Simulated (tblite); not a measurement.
C6H11N2 (charge +1).
Numbering: `[CH3:1][CH:2]([CH3:3])[n+:4]1[cH:5][cH:6][nH:7][cH:8]1` (hydrogens: H9, H10, H11 on C1; H12 on C2; H13, H14, H15 on C3; H16 on C5; H17 on C6; H18 on N7; H19 on C8)

A start from a force field or distance geometry was refined with tblite 0.8.0, GFN2-xTB geometry optimisation, gas phase. Values at the start:

```
coordinate    start
     C1–C2  1.514 Å
     C1–H9  1.094 Å
     C2–N4  1.480 Å
    C2–H12  1.111 Å
     N4–C5  1.404 Å
     N4–C8  1.335 Å
     C5–C6  1.368 Å
    C5–H16  1.081 Å
     C6–N7  1.375 Å
    C6–H17  1.082 Å
     N7–C8  1.330 Å
    N7–H18  1.012 Å
    C8–H19  1.085 Å
  C1–C2–C3   112.7°
  C1–C2–N4   110.3°
  C2–N4–C5   125.0°
  N4–C5–C6   105.9°
  N4–C8–N7   107.8°
  C5–N4–C8   109.2°
  C5–C6–N7   106.9°
  C6–N7–C8   110.1°
```

Question: How do these coordinates change at the GFN2-xTB level?

Answer: 
| coordinate | GFN2-xTB (Å or °) | change |
| --- | --- | --- |
| N4–C5 | 1.362 | -0.042 |
| C2–N4 | 1.462 | -0.018 |
| C2–H12 | 1.094 | -0.017 |
| C6–N7 | 1.360 | -0.015 |
| C8–H19 | 1.072 | -0.013 |
| C6–H17 | 1.071 | -0.011 |
| C1–C2 | 1.525 | +0.011 |
| C5–H16 | 1.071 | -0.010 |
| N4–C8 | 1.327 | -0.008 |
| C1–H9 | 1.087 | -0.007 |
| C5–C6 | 1.362 | -0.006 |
| N7–H18 | 1.011 | -0.001 |
| N7–C8 | 1.331 | +0.001 |
| N4–C5–C6 | 107.6 | +1.7 |
| C6–N7–C8 | 108.8 | -1.3 |
| N4–C8–N7 | 108.9 | +1.1 |
| C5–N4–C8 | 108.1 | -1.1 |
| C2–N4–C5 | 125.8 | +0.8 |
| C1–C2–N4 | 109.7 | -0.6 |
| C1–C2–C3 | 112.2 | -0.5 |
| C5–C6–N7 | 106.6 | -0.3 |

The energy falls by 11.4 kJ/mol over 32 L-BFGS steps, the largest force on an atom goes from 1.53 to 0.009 eV/Å, and the atoms move by 0.039 Å rms after alignment. The bond that changes most is N4–C5 (three-coordinate ring nitrogen to aromatic CH next to a ring nitrogen), which shortens by 0.042 Å. Bonds longer at the end by more than 0.005 Å: 2 of 19; shorter: 13. Rotational constants go from 4326, 1395, 1363 to 4368, 1414, 1389 MHz.

Its GFN2-xTB frequencies are all real (lowest 17 cm⁻¹).

Conformer computed: `[CH3:1][CH:2]([CH3:3])[n+:4]1[cH:5][cH:6][nH:7][cH:8]1`: C1–C2–N4–C5 118°.

One conformer stands for the species.

Wall time of the runs with 19 atoms in the input: GFN2-xTB geometry optimisation, 0.19 s; GFN2-xTB harmonic vibrations run, 0.58 s. They ran on one thread of Arm Neoverse V1. This isn't a like-for-like benchmark. The hosts were shared with other jobs, which can slow a run.
